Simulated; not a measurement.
Isolated molecules relaxed with PBE0-D4/def2-TZVP; ΔE leaves out vibrations. CCSD(T)/CBS adds triple-zeta CCSD(T) − MP2 to the extrapolated MP2 energy (def2 sets, frozen cores). This one scheme is used for every species. DFT in def2-TZVPP. HSE06 is defined as in plane-wave codes. Each species was taken in one conformer, which may not be the lowest.

Consider the hydrogenolysis of the Al–Si bond: `[NH2][Al]([SiH3])[SiH2]O` + H₂ → `[NH2][AlH][SiH2]O` + SiH₄.

```json
{"level": "B97M-V", "ΔE (kJ/mol)": "-20.1"}
{"level": "HSE06-D4", "ΔE (kJ/mol)": "-1.1"}
{"level": "LC-ωPBE", "ΔE (kJ/mol)": "-13.9"}
{"level": "CCSD/def2-SVP", "ΔE (kJ/mol)": "-24.8"}
```

Problem. What does CCSD(T)/CBS give? (Estimate.)

Solution. The calculation gave: -9.9 kJ/mol. The listed levels differ from it by -10.2, 8.8, -4.0, -14.9 kJ/mol.

Problem. What do rigid-rotor, harmonic-oscillator terms from PBE0-D4/def2-TZVP frequencies (298.15 K, 1 bar) make of the CCSD(T)/CBS value? (Best estimate.)

Solution. The calculation gave: ΔZPE = +8.3 kJ/mol, ΔH = -7.5 kJ/mol, ΔS = 0 J/(mol·K), ΔG = -7.6 kJ/mol. Modes under 50 cm⁻¹ make the entropy rough.

Largest T1 diagnostic among the species: 0.013.

In def2-TZVPP, CCSD(T) changes the Hartree–Fock value by +30.3 kJ/mol (the triples alone add +5.5 kJ/mol) and MP2 by +28.9 kJ/mol. The D4 term adds +8.1 kJ/mol with B3LYP and +4.8 kJ/mol with PBE0; it sums over pairs of atoms, weighted by their polarisabilities, and B3LYP, whose exchange is more repulsive, gets the larger term. At CCSD(T), def2-SVP lies −11.1 kJ/mol from the extrapolated value and def2-TZVPP −2.0 kJ/mol.

B3LYP here is the variant with VWN-RPA as its local correlation; programs differ in this.

Wall-clock times of runs on species here (2 to 13 atoms): CCSD(T)/def2-SVP single point (4 runs), 0.1 to 8 s each; LC-wPBE/def2-TZVPP single point (2 runs), 2.9 to 3.9 s each; PBE0-D4/def2-TZVP relaxation (4 runs), 0.15 s to 1.9 min each; PBE0-D4/def2-TZVP vibrational analysis (4 runs), 0.15 s to 4 min each. They ran on 2 to 4 threads of Arm Neoverse V2 (where recorded). Some hosts were shared with other jobs. The program was a development build.
